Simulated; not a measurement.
Molecular dynamics of C3H7FSi2

The input (input.yaml):

```yaml
crystal:
  periodic: [false, false, false]
  atoms:
    - { symbol: F, position_ang: [-1.229686, -1.977108, -0.502045] }
    - { symbol: Si, position_ang: [-0.284886, -0.675022, -0.173089] }
    - { symbol: Si, position_ang: [1.495072, -0.588513, -1.568027] }
    - { symbol: C, position_ang: [-0.014819, -0.332974, 1.629333] }
    - { symbol: C, position_ang: [-0.727485, 0.803728, 1.580142] }
    - { symbol: C, position_ang: [-1.246855, 0.930366, 0.137823] }
    - { symbol: H, position_ang: [2.281016, 0.591351, -1.298115] }
    - { symbol: H, position_ang: [1.070522, -0.538653, -2.947053] }
    - { symbol: H, position_ang: [2.346745, -1.742838, -1.405553] }
    - { symbol: H, position_ang: [0.506864, -0.752237, 2.493432] }
    - { symbol: H, position_ang: [-0.921866, 1.530851, 2.381926] }
    - { symbol: H, position_ang: [-0.912842, 1.840839, -0.377441] }
    - { symbol: H, position_ang: [-2.341281, 0.875611, 0.063567] }
basis:
  gaussian: { orbitals: STO-3G }
hamiltonian:
  xc: pbe0
md:
  timestep: 0.5
  n_steps: 295
  ensemble: nvt_langevin
  temperature: 500.0
  initial_velocities: maxwell_boltzmann
  seed: 487901
  friction: 0.001
scf:
  lower_state_search: "off"
```

Run as:

```bash
$ dft run input.yaml --threads 1 --pin off --max-ram 2048MiB --backend cpu --events-out ev --progress --plain --runs-dir out
```

It starts from a relaxed structure.

Output, in part (one step line in 10, the closing report, with atoms numbered from 0):

```
md step     0: t =     0.00 fs  T =   461.5 K  F+E_penalty+E_count = -21424.54096987 eV  E_kin = 0.775560 eV  (13 SCF iters)
md step    10: t =     5.00 fs  T =   315.9 K  F+E_penalty+E_count = -21424.24723286 eV  E_kin = 0.530750 eV  (19 SCF iters)
md step    20: t =    10.00 fs  T =   251.3 K  F+E_penalty+E_count = -21424.14045065 eV  E_kin = 0.422254 eV  (20 SCF iters)
md step    30: t =    15.00 fs  T =   339.7 K  F+E_penalty+E_count = -21424.29061006 eV  E_kin = 0.570908 eV  (19 SCF iters)
md step    40: t =    20.00 fs  T =   292.6 K  F+E_penalty+E_count = -21424.21043389 eV  E_kin = 0.491753 eV  (18 SCF iters)
md step    50: t =    25.00 fs  T =   280.6 K  F+E_penalty+E_count = -21424.21317687 eV  E_kin = 0.471434 eV  (20 SCF iters)
md step    60: t =    30.00 fs  T =   330.3 K  F+E_penalty+E_count = -21424.27785977 eV  E_kin = 0.554952 eV  (18 SCF iters)
md step    70: t =    35.00 fs  T =   209.0 K  F+E_penalty+E_count = -21424.06269533 eV  E_kin = 0.351167 eV  (19 SCF iters)
md step    80: t =    40.00 fs  T =   191.7 K  F+E_penalty+E_count = -21424.04834411 eV  E_kin = 0.322063 eV  (19 SCF iters)
md step    90: t =    45.00 fs  T =   293.5 K  F+E_penalty+E_count = -21424.18787039 eV  E_kin = 0.493178 eV  (19 SCF iters)
md step   100: t =    50.00 fs  T =   267.8 K  F+E_penalty+E_count = -21424.13772258 eV  E_kin = 0.450027 eV  (18 SCF iters)
md step   110: t =    55.00 fs  T =   270.6 K  F+E_penalty+E_count = -21424.13597452 eV  E_kin = 0.454697 eV  (19 SCF iters)
md step   120: t =    60.00 fs  T =   309.1 K  F+E_penalty+E_count = -21424.19155973 eV  E_kin = 0.519465 eV  (18 SCF iters)
md step   130: t =    65.00 fs  T =   245.8 K  F+E_penalty+E_count = -21424.06815667 eV  E_kin = 0.412967 eV  (19 SCF iters)
md step   140: t =    70.00 fs  T =   295.2 K  F+E_penalty+E_count = -21424.16349766 eV  E_kin = 0.496118 eV  (19 SCF iters)
md step   150: t =    75.00 fs  T =   358.2 K  F+E_penalty+E_count = -21424.26757606 eV  E_kin = 0.601858 eV  (19 SCF iters)
md step   160: t =    80.00 fs  T =   300.3 K  F+E_penalty+E_count = -21424.15580846 eV  E_kin = 0.504590 eV  (19 SCF iters)
md step   170: t =    85.00 fs  T =   351.8 K  F+E_penalty+E_count = -21424.22697462 eV  E_kin = 0.591099 eV  (19 SCF iters)
md step   180: t =    90.00 fs  T =   324.5 K  F+E_penalty+E_count = -21424.19548454 eV  E_kin = 0.545361 eV  (19 SCF iters)
md step   190: t =    95.00 fs  T =   287.4 K  F+E_penalty+E_count = -21424.13200422 eV  E_kin = 0.482966 eV  (19 SCF iters)
md step   200: t =   100.00 fs  T =   370.1 K  F+E_penalty+E_count = -21424.27877710 eV  E_kin = 0.621843 eV  (19 SCF iters)
md step   210: t =   105.00 fs  T =   382.4 K  F+E_penalty+E_count = -21424.32505317 eV  E_kin = 0.642503 eV  (19 SCF iters)
md step   220: t =   110.00 fs  T =   270.5 K  F+E_penalty+E_count = -21424.13445165 eV  E_kin = 0.454461 eV  (20 SCF iters)
md step   230: t =   115.00 fs  T =   265.5 K  F+E_penalty+E_count = -21424.12620908 eV  E_kin = 0.446167 eV  (18 SCF iters)
md step   240: t =   120.00 fs  T =   294.1 K  F+E_penalty+E_count = -21424.19784220 eV  E_kin = 0.494133 eV  (18 SCF iters)
md step   250: t =   125.00 fs  T =   261.7 K  F+E_penalty+E_count = -21424.12278397 eV  E_kin = 0.439699 eV  (19 SCF iters)
md step   260: t =   130.00 fs  T =   319.6 K  F+E_penalty+E_count = -21424.23578573 eV  E_kin = 0.536978 eV  (19 SCF iters)
md step   270: t =   135.00 fs  T =   287.0 K  F+E_penalty+E_count = -21424.21237686 eV  E_kin = 0.482221 eV  (19 SCF iters)
md step   280: t =   140.00 fs  T =   196.0 K  F+E_penalty+E_count = -21424.07818157 eV  E_kin = 0.329428 eV  (20 SCF iters)
md step   290: t =   145.00 fs  T =   204.3 K  F+E_penalty+E_count = -21424.07082915 eV  E_kin = 0.343291 eV  (19 SCF iters)
md step   295: t =   147.50 fs  T =   296.3 K  F+E_penalty+E_count = -21424.20713104 eV  E_kin = 0.497873 eV  (18 SCF iters)
Total energy: -21424.20715055 eV, -787.3250909335 hartree
Atom 0 at    -1.583006    -1.558011    -0.411750 Å, force    -0.955231    -1.236029     0.124175 eV/Å
Atom 1 at    -0.364042    -0.527324    -0.246487 Å, force     0.397617     1.437637     0.790436 eV/Å
Atom 2 at     1.296528    -1.041770    -1.639410 Å, force     0.888803     0.786333    -0.540372 eV/Å
Atom 3 at     0.219081    -0.034209     1.465706 Å, force    -1.228952     0.326780    -0.514756 eV/Å
Atom 4 at    -0.485254     1.132074     1.425345 Å, force     1.329798    -1.641808    -0.785077 eV/Å
Atom 5 at    -1.174506     1.199945     0.019973 Å, force     0.201267    -0.454996     0.980722 eV/Å
Atom 6 at     1.632735    -2.420570    -1.832729 Å, force    -0.230948    -0.385311     0.129622 eV/Å
Atom 7 at     2.490967    -0.408574    -1.114397 Å, force    -0.117801    -0.071815    -0.086633 eV/Å
Atom 8 at     1.070377    -0.467875    -2.940815 Å, force    -0.022743    -0.015067    -0.135372 eV/Å
Atom 9 at     0.846049    -0.452654     2.275166 Å, force    -0.364336     0.373570    -0.266842 eV/Å
Atom 10 at    -0.453859     1.859342     2.223334 Å, force    -0.443098     0.952208     0.355160 eV/Å
Atom 11 at    -0.939204     2.077830    -0.596537 Å, force     0.285776    -0.063114     0.068840 eV/Å
Atom 12 at    -2.276521     1.151904     0.117259 Å, force     0.259848    -0.008386    -0.119903 eV/Å
Dipole moment:     0.078629    -0.043260    -0.075183 e Å
```

All steps were run. The mean temperature of the second half is 42 % below the set value. A run of 0.15 ps of so small a system gives no equilibrium averages. Limits of this set-up: minimal basis.

No bond is clearly made or broken; grazing contacts change: Si2–C5 2.34 → 2.36 Å. Pairs count as bonded within 1.25 times the sum of covalent radii (0.12 Å more for H–H).

Last frame:

```xyz
13
Properties=species:S:1:pos:R:3
F -1.583 -1.558 -0.412
Si -0.364 -0.527 -0.246
Si 1.296 -1.042 -1.639
C 0.219 -0.034 1.466
C -0.485 1.132 1.425
C -1.175 1.200 0.020
H 1.633 -2.421 -1.833
H 2.491 -0.409 -1.114
H 1.070 -0.468 -2.941
H 0.846 -0.453 2.275
H -0.454 1.859 2.223
H -0.939 2.078 -0.597
H -2.276 1.152 0.117
```

Run time: 11 min on 1 thread of Arm Neoverse V2 (shared host), peak memory 0.099 GiB.
